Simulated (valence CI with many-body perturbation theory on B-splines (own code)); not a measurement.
**Es LXVII: calculated level list**

Computed by relativistic CI+MBPT: five valence electrons over a frozen Dirac-Fock core [Ar] 3d10, radial functions for each j: 11 s, 11 p, 10 d, 8 f, 5 g, 2 h, with the one-electron correlation potential Σ1, the two-electron term Σ2, the three-electron term Σ3, Breit, model QED; selected CI, second order for the rest, scaled by the run's own slope (own B-spline code, finite nucleus).

No measured spectrum was set against this ion. As an estimate, large intervals hold to a few tenths of a per cent, small ones and those within an open d or f shell to about a per cent. Among the levels kept, up to 2100 cm⁻¹ of a level comes from second order outside the variational space, and about a tenth of that is noise between levels of different J, which matters for small intervals.

Levels 46 to 90 of 169, with energies above the lowest level, (4s^2 4p1/2^2 4p3/2) J=3/2. "Leading %" is the weight of the configuration and term that name the level; weights of strongly mixed levels are sums over their largest components and can fall short. In the jj column 3d3/2^4 stands for four electrons in 3d with j = 3/2.

```csv
No.,Configuration,Term,J,E (eV),Leading %,Second component,g,Leading jj
46,4s²4p4d²,⁴G°,7/2,1047.7,46,13 % 4s²4p4d² ²G°,1.007,4s^2 4p1/2 4d3/2 4d5/2 (87 %)
47,4s²4p4d²,²D°,5/2,1050.3,22,18 % 4s²4p4d² ⁴F°,1.037,4s^2 4p1/2 4d3/2 4d5/2 (89 %)
48,4s²4p4d²,²H°,9/2,1051.5,45,24 % 4s²4p4d² ²G°,0.996,4s^2 4p1/2 4d3/2 4d5/2 (79 %)
49,4s²4p4d²,⁴D°,3/2,1054.9,40,19 % 4s²4p4d² ²D°,1.134,4s^2 4p1/2 4d3/2 4d5/2 (95 %)
50,4s²4p4d²,⁴P°,1/2,1057.2,49,27 % 4s²4p4d² ⁴D°,1.780,4s^2 4p1/2 4d3/2 4d5/2 (98 %)
51,4s²4p²4f,⁴G°,7/2,1073.2,33,13 % 4s²4p²4f ²G°,1.018,4s^2 4p1/2 4p3/2 4f5/2 (61 %)
52,4s²4p²4f,⁴G°,5/2,1073.3,36,25 % 4s²4p²4f ²D°,0.957,4s^2 4p1/2 4p3/2 4f5/2 (81 %)
53,4s²4p²4f,²G°,7/2,1074.3,44,11 % 4s²4p4d² ²F°,0.998,4s^2 4p1/2 4p3/2 4f5/2 (72 %)
54,4s²4p²4f,⁴F°,3/2,1076.3,69,14 % 4s²4p²4f ²D°,0.574,4s^2 4p1/2 4p3/2 4f5/2 (96 %)
55,4s²4p²4f,²F°,5/2,1076.5,27,11 % 4s²4p4d² ⁴F°,1.004,4s^2 4p1/2 4p3/2 4f5/2 (50 %)
56,4s²4p4d²,²P°,3/2,1085.6,19,18 % 4s²4p4d² ⁴D°,1.185,4s^2 4p1/2 4d3/2 4d5/2 (68 %)
57,4s4p⁴,⁴P,3/2,1087.8,79,14 % 4s4p⁴ ²D,1.560,4s 4p1/2 4p3/2^3 (95 %)
58,4s²4p²4f,²H°,9/2,1088.1,37,25 % 4s²4p²4f ⁴G°,1.030,4s^2 4p1/2 4p3/2 4f5/2 (72 %)
59,4s²4p²4f,²F°,5/2,1089.1,30,10 % 4s²4p²4f ⁴F°,1.062,4s^2 4p1/2 4p3/2 4f5/2 (57 %)
60,4s²4p²4f,²D°,3/2,1091.3,37,22 % 4s²4p²4f ⁴D°,1.077,4s^2 4p1/2 4p3/2 4f5/2 (72 %)
61,4s²4p²4f,²P°,1/2,1092.4,63,36 % 4s²4p²4f ⁴D°,0.424,4s^2 4p1/2 4p3/2 4f5/2 (99 %)
62,4s²4p²4f,⁴D°,7/2,1095.5,32,16 % 4s²4p²4f ⁴G°,1.166,4s^2 4p1/2 4p3/2 4f7/2 (39 %)
63,4s4p⁴,²D,5/2,1101.5,66,29 % 4s4p⁴ ⁴P,1.309,4s 4p1/2 4p3/2^3 (95 %)
64,4s²4p²4f,⁴F°,9/2,1104.4,44,35 % 4s²4p²4f ⁴G°,1.224,4s^2 4p1/2 4p3/2 4f7/2 (96 %)
65,4s²4p²4f,²D°,5/2,1107.3,44,34 % 4s²4p²4f ⁴D°,1.201,4s^2 4p1/2 4p3/2 4f7/2 (97 %)
66,4s²4p²4f,²G°,7/2,1107.7,37,18 % 4s²4p²4f ⁴F°,1.106,4s^2 4p1/2 4p3/2 4f7/2 (68 %)
67,4s²4p²4f,²H°,11/2,1110.7,64,35 % 4s²4p²4f ⁴G°,1.145,4s^2 4p1/2 4p3/2 4f7/2 (99 %)
68,4s²4p²4f,²F°,7/2,1110.8,67,10 % 4s²4p²4f ²G°,1.145,4s^2 4p1/2 4p3/2 4f7/2 (82 %)
69,4s²4p²4f,²G°,9/2,1112.0,62,13 % 4s²4p²4f ²H°,1.110,4s^2 4p1/2 4p3/2 4f7/2 (84 %)
70,4s4p⁴,²P,1/2,1117.9,60,33 % 4s4p⁴ ⁴P,1.355,4s 4p1/2 4p3/2^3 (93 %)
71,4s4p⁴,²D,3/2,1119.0,39,38 % 4s4p⁴ ²P,1.018,4s 4p1/2 4p3/2^3 (82 %)
72,4s²4p²4f,²F°,5/2,1119.9,47,33 % 4s²4p²4f ²D°,0.999,4s^2 4p1/2 4p3/2 4f7/2 (94 %)
73,4s4p²4d²,⁴F,3/2,1119.9,35,22 % 4s4p²4d² ⁶G,0.549,4s 4p1/2^2 4d3/2^2 (88 %)
74,4s²4p²4f,²P°,3/2,1121.4,50,35 % 4s²4p²4f ²D°,1.130,4s^2 4p1/2 4p3/2 4f7/2 (93 %)
75,4s4p²4d²,⁴F,5/2,1128.1,23,10 % 4s4p²4d² ⁶G,1.051,4s 4p1/2^2 4d3/2^2 (98 %)
76,4s4p²4d²,⁴P,1/2,1139.2,44,19 % 4s4p²4d² ⁶D,2.197,4s 4p1/2^2 4d3/2^2 (98 %)
77,4s²4p4d²,⁴D°,7/2,1163.1,33,27 % 4s²4p4d² ²F°,1.223,4s^2 4p1/2 4d5/2^2 (88 %)
78,4s²4p4d²,²G°,9/2,1164.6,33,24 % 4s²4p4d² ⁴G°,1.114,4s^2 4p1/2 4d5/2^2 (91 %)
79,4s²4p4d²,²P°,3/2,1165.9,29,23 % 4s²4p4d² ²D°,1.290,4s^2 4p1/2 4d5/2^2 (93 %)
80,4s²4p4d²,²F°,5/2,1166.9,39,26 % 4s²4p4d² ²D°,1.078,4s^2 4p1/2 4d5/2^2 (95 %)
81,4s²4p4d²,²P°,1/2,1178.9,69,21 % 4s²4p4d² ⁴D°,0.652,4s^2 4p1/2 4d5/2^2 (98 %)
82,4s²4p²4d,²D,3/2,1184.8,29,26 % 4s²4p²4d ⁴P,1.192,4s^2 4p3/2^2 4d3/2 (91 %)
83,4s²4p²4d,²F,5/2,1185.7,26,26 % 4s²4p²4d ⁴D,1.154,4s^2 4p3/2^2 4d3/2 (95 %)
84,4s²4p²4d,²F,7/2,1186.4,42,28 % 4s²4p²4d ²G,1.098,4s^2 4p3/2^2 4d3/2 (98 %)
85,4s²4p²4d,⁴P,1/2,1187.2,48,21 % 4s²4p²4d ²P,1.738,4s^2 4p3/2^2 4d3/2 (93 %)
86,4s²4p²4d,²D,3/2,1200.4,70,11 % 4s²4p²4d ⁴F,0.817,4s^2 4p3/2^2 4d3/2 (97 %)
87,4s4p²4d²,⁴F,7/2,1218.0,25,12 % 4s4p²4d² ⁶F,1.184,4s 4p1/2^2 4d3/2 4d5/2 (87 %)
88,4s4p²4d²,⁴F,5/2,1220.7,21,12 % 4s4p²4d² ⁶G,1.194,4s 4p1/2^2 4d3/2 4d5/2 (90 %)
89,4s4p²4d²,²G,9/2,1223.9,18,11 % 4s4p²4d² ⁴F,1.154,4s 4p1/2^2 4d3/2 4d5/2 (74 %)
90,4s4p²4d²,⁴P,3/2,1225.0,28,23 % 4s4p²4d² ⁶D,1.534,4s 4p1/2^2 4d3/2 4d5/2 (96 %)
```

Where two levels of one J and parity lie close, their mixing, g and order are uncertain.

Time and hardware: the calculation behind this took 7.2 min (wall time) on one thread of Intel Xeon Platinum 8259CL (Skylake/Cascade Lake). The host was shared with other jobs, which can slow a run.
